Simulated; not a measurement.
Reactions of ClH$_{4}$InO$_{2}$Si (`[OH][In]([Cl])[O][SiH3]`).

Isolated molecules relaxed with PBE0-D4/def2-TZVP; ΔE leaves out vibrations. CBS: MP2 limit from def2 TZ/QZ plus the TZ coupled-cluster correction, frozen cores. This one scheme is used for every species. No spin–orbit coupling; open shells (•) take unrestricted orbitals. Elements past krypton have def2 core potentials. For In outer-core shells are correlated without core-valence functions, which leaves a few kJ/mol of doubt a bond. Each species was taken in one conformer, which may not be the lowest.

Order these by ΔE at CCSD(T)/CBS, lowest first. (Estimate.)
A. `[OH][In]([Cl])[O][SiH3]` + HCl → `[SiH3][O][In]([Cl])[Cl]` + H₂O
B. `[OH][In]([Cl])[O][SiH3]` + NH₃ → `[NH2][In]([Cl])[O][SiH3]` + H₂O
C. `[OH][In]([Cl])[O][SiH3]` + `OC(S)S` → `OC(S)S[SiH3]` + `[OH][In]([OH])[Cl]`
D. `[OH][In]([Cl])[O][SiH3]` + CH₃OH → `C[O][In]([OH])[O][SiH3]` + HCl
E. `[OH][In]([Cl])[O][SiH3]` + H₂O → `[OH][In]([OH])[Cl]` + `O[SiH3]`
F. `[OH][In]([Cl])[O][SiH3]` → `[SiH3][O][In][Cl]`• + `[OH]`•
G. `[OH][In]([Cl])[O][SiH3]` + H–F → `[F][In]([Cl])[O][SiH3]` + H₂O

A (-20.6 kcal/mol), G (-5.1 kcal/mol), B (+1.6 kcal/mol), E (+4.4 kcal/mol), C (+9.7 kcal/mol), D (+21.5 kcal/mol), F (+88.3 kcal/mol).

Largest T1 diagnostic: 0.019, for `[SiH3][O][In][Cl]`•.

Wall-clock times of runs on species here (2 to 13 atoms): PBE0-D4/def2-TZVP relaxation (16 runs), 0.65 s to 3.7 min each on 2 to 4 threads, plus one NVIDIA H100 GPU for one of the runs; PBE0-D4/def2-TZVP vibrational analysis (13 runs), 0.8 s to 4.5 min each on 2 to 4 threads. They ran on various AMD EPYC, Arm Neoverse and Intel Xeon processors (where recorded). Some hosts and some GPUs were shared, and the program was a development build.
